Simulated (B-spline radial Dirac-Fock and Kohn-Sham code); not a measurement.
Level of theory: multi-electron Dirac-Fock with separately optimised hole states, Breit and Lamb-shift corrections added in first order; a radial finite-basis atomic code. Free atoms and ions in their tabulated ground configurations, energies from the vacuum level.

Question: Order these levels by binding energy, lowest first.
A. Kr⁵⁺ 3p3/2
B. At⁶⁺ 4d3/2
C. Ba⁴⁺ 4p1/2
D. Pm⁺ 4p1/2
E. Ra²⁺ 4f5/2
F. Nd 4s

Answer: C (254.8 eV), D (282.3 eV), A (294.4 eV), E (308.0 eV), F (330.5 eV), B (612.4 eV).

Values without a named source are computed, but for edge energies of neutral atoms, which are taken from tables.
